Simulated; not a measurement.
Results of a calculation; reference values are marked as such.
Question: All-electron atom: Th II in [Rn] 6d1 7s2 (the NIST ground configuration). Level of theory: Dirac Kohn-Sham, PBE, spin-unpolarised, spherical densities, point nucleus; open shells are shared between the two j in proportion to 2j + 1 (a radial shooting solver on a logarithmic mesh with Libxc functionals). Some entries of the table are withheld. Estimate them.

| orbital | occ. | eigenvalue (hartree) | <r^2> (bohr^2) |
|---|---|---|---|
| 1s1/2 | 2 | -4035.972 | 0.0002780 |
| 2s1/2 | 2 | -747.7724 | 0.004113 |
| 2p1/2 | 2 | -720.3650 | 0.002849 |
| 2p3/2 | 4 | -594.1353 | 0.004017 |
| 3s1/2 | 2 | -187.5711 | 0.02660 |
| 3p1/2 | 2 | -175.1642 | 0.02397 |
| 3p3/2 | 4 | -146.2509 | 0.03013 |
| 3d3/2 | 4 | -126.5218 | 0.02268 |
| 3d5/2 | 6 | -120.5927 | 0.02432 |
| 4s1/2 | 2 | -47.35566 | 0.1241 |
| 4p1/2 | 2 | -41.81237 | 0.1243 |
| 4p3/2 | 4 | -34.36094 | 0.1525 |
| 4d3/2 | 4 | -25.50762 | 0.1530 |
| 4d5/2 | 6 | -24.13031 | 0.1621 |
| 4f5/2 | 6 | -12.51928 | 0.1589 |
| 4f7/2 | 8 | -12.16817 | 0.1635 |
| 5s1/2 | 2 | -10.63632 | 0.5446 |
| 5p1/2 | 2 | -8.52934 | (1) |
| 5p3/2 | 4 | -6.82279 | (2) |
| 5d3/2 | 4 | -3.74750 | 0.9479 |
| 5d5/2 | 6 | -3.49642 | 1.008 |
| 6s1/2 | 2 | (3) | 2.624 |
| 6p1/2 | 2 | -1.34037 | 3.282 |
| 6p3/2 | 4 | -1.04810 | 4.170 |
| 7s1/2 | 2 | -0.37054 | 15.44 |
| 6d3/2 | 0.4 | -0.36293 | 8.960 |
| 6d5/2 | 0.6 | -0.33973 | 9.713 |
| 7p1/2 | 0 | -0.24504 | 22.37 |
| 7p3/2 | 0 | -0.20768 | 27.81 |

Answer: 
(1) 5p1/2 <r^2> (bohr^2): 0.5964
(2) 5p3/2 <r^2> (bohr^2): 0.7322
(3) 6s1/2 eigenvalue (hartree): -1.94960

Time and hardware: the calculation behind this took 0.34 s (wall time) on one thread (processor not recorded).
